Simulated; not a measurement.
Two members of one family (Series ZnMeX), computed with an electronic-structure code in the gas phase. The two geometries come from different levels. Binding counts from free atoms in the multiplicity of their measured ground term, without zero-point energy. A dash marks a value that wasn't run or was left out as unsound. The structures are stationary points that may keep the symmetry of their start. Remarks come from the PBE and PBE0 runs and from stability tests at other levels; not every state was tested. HOMO above LUMO (over both spins in singlets and doublets, within one spin in higher multiplets; at PBE or PBE0), or a gap under 0.15 eV within one spin, warns that the state may not be the lowest or that an electron is smeared out.

First: ZnMe(SeMe) (singlet, charge 0, PBE-D4/def2-SVP geometry).

```xyz
10

Zn    0.076   -0.159    0.960
C    -0.987   -1.688    1.517
H    -0.617   -2.623    1.052
H    -2.051   -1.558    1.233
H    -0.942   -1.814    2.619
Se    1.333    1.657    0.284
C     0.851    1.545   -1.642
H     1.178    0.586   -2.085
H     1.392    2.370   -2.143
H    -0.234    1.686   -1.796
```

```tsv
level	HOMO (eV)	LUMO (eV)	gap (eV)	vertical IE (eV)	vertical triplet (eV)	binding per atom (eV)
PBE-D4/def2-SVP	-4.91	-0.83	4.08	–	–	3.44
PBE-D4/def2-TZVP	-5.19	-1.45	3.75	8.31	3.89	3.40
revPBE-D4/def2-TZVP	-5.14	-1.34	3.79	–	–	3.33
BLYP-D4/def2-TZVP	-5.03	-1.37	3.66	–	–	3.31
PBE0-D4/def2-TZVP	-6.28	-0.68	5.61	8.35	4.02	3.37
```

Metal–donor distances: 1 × C 1.94 Å, 1 × Se 2.31 Å. Remarks: gap within one spin near zero at PBE or PBE0 (+1 doublet).

Second: ZnMeEt (singlet, charge 0, r2SCAN-D4/def2-SVP geometry).

```xyz
12

Zn   -0.531    0.325   -0.567
C    -2.334    0.907   -0.967
H    -2.649    1.737   -0.312
H    -3.065    0.092   -0.833
H    -2.427    1.260   -2.008
C     1.284   -0.259   -0.175
C     1.500   -0.795    1.246
H     1.972    0.587   -0.365
H     1.571   -1.031   -0.915
H     2.545   -1.113    1.420
H     1.269   -0.039    2.015
H     0.864   -1.670    1.461
```

Q: What does the change do? Estimate second minus first.

A: 
```json
{"level": "PBE-D4/def2-SVP", "Δ HOMO (eV)": "-0.63", "Δ LUMO (eV)": "0.62", "Δ gap (eV)": "1.25", "Δ vertical IE (eV)": "–", "Δ vertical triplet (eV)": "–", "Δ binding per atom (eV)": "0.25"}
{"level": "PBE-D4/def2-TZVP", "Δ HOMO (eV)": "-0.50", "Δ LUMO (eV)": "0.76", "Δ gap (eV)": "1.25", "Δ vertical IE (eV)": "0.33", "Δ vertical triplet (eV)": "1.07", "Δ binding per atom (eV)": "0.24"}
{"level": "revPBE-D4/def2-TZVP", "Δ HOMO (eV)": "-0.49", "Δ LUMO (eV)": "0.75", "Δ gap (eV)": "1.24", "Δ vertical IE (eV)": "–", "Δ vertical triplet (eV)": "–", "Δ binding per atom (eV)": "0.25"}
{"level": "BLYP-D4/def2-TZVP", "Δ HOMO (eV)": "-0.53", "Δ LUMO (eV)": "0.72", "Δ gap (eV)": "1.25", "Δ vertical IE (eV)": "–", "Δ vertical triplet (eV)": "–", "Δ binding per atom (eV)": "0.25"}
{"level": "PBE0-D4/def2-TZVP", "Δ HOMO (eV)": "-0.52", "Δ LUMO (eV)": "0.72", "Δ gap (eV)": "1.24", "Δ vertical IE (eV)": "0.43", "Δ vertical triplet (eV)": "1.19", "Δ binding per atom (eV)": "0.25"}
```

Metal–donor distances: 2 × C 1.94 to 1.95 Å.

Wall-clock times: PBE-D4/def2-SVP single point (2 runs, 10 to 12 atoms), 1.1 to 1.5 s each; BLYP-D4/def2-TZVP single point (2 runs, 10 to 12 atoms), 1.8 to 2.2 s each; revPBE-D4/def2-TZVP single point (2 runs, 10 to 12 atoms), 1.7 to 2.3 s each; PBE-D4/def2-TZVP single point (6 runs, 10 to 12 atoms), 1.7 to 10 s each; PBE0-D4/def2-TZVP single point (6 runs, 10 to 12 atoms), 2.5 to 14 s each; PBE-D4/def2-SVP relaxation (10 atoms), 9 s; r2SCAN-D4/def2-SVP relaxation (12 atoms), 9.5 s. They ran on 4 threads of Arm Neoverse V1 or Intel Xeon Platinum 8259CL. Launch command: `dft run in.yaml --threads 4 --pin off --events-out ev --progress --plain --max-ram 3916MiB`. This isn't a like-for-like benchmark. The hosts were shared, and the program was a development build.
